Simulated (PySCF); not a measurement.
Radial density of Cf (californium, neutral)

UHF, [Rn] 5f10 7s2, one real determinant. Calculation: PySCF 2.14, in cc-pVDZ-X2C; scalar relativity by spin-free X2C-1e.

```
r (bohr)  4πr²ρ (e/bohr)  4πr²(ρα − ρβ)
  0.0111           136.2         0.0014
  0.0186           130.8         0.0033
  0.0313           187.7         0.0035
  0.0526           171.4         0.0017
  0.0886           175.3         0.1225
   0.149           148.5         0.7240
   0.251           140.5         0.9269
   0.421           64.86         0.1060
   0.709           44.13         3.5012
    1.19           18.23         3.1846
    2.01           4.986         0.5083
    3.37          0.8358         0.0138
    5.67          0.2576        -0.0061
    9.54         0.01205        -0.0011
```

Densities and radii are taken from the X2C orbitals without a picture-change correction, which distorts them close to the nucleus.

⟨L²⟩ = 34.03 against 42 for a pure I term, so this real determinant mixes terms. Spin-orbit coupling, absent here, splits the open shell strongly.

(1) Where is the radial spin density 4πr²(ρα − ρβ) most negative, and why is it negative at all?

Results:

(1) Around r = 5.67 bohr, down to -0.0061 e/bohr: exchange with the open shell polarises the paired shells in an unrestricted calculation.
